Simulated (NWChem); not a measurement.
```
                     SMILES           formula  geometry optimised at
-  ------------------------  ----------------  ---------------------
A              O[Si](O)(I)I          SiH2O2I2          PBE0/def2-SVP
B                 [Sb]#[Sb]               Sb2          PBE0/def2-SVP
C  [NH]=[Mo](=[O])([F])[Cl]          MoNHOClF          PBE0/def2-SVP
D             C[O][Sn][CH3]  C2H6OSn, singlet          PBE0/def2-SVP
```

### Question
Rank by dipole moment, lowest first, as NWChem gives it at PBE0/STO-3G, non-relativistic. Flexible species stand in one conformer each, which need not be the lowest.

### Answer
B (0.00 D), D (0.81 D), C (2.73 D), A (3.20 D)
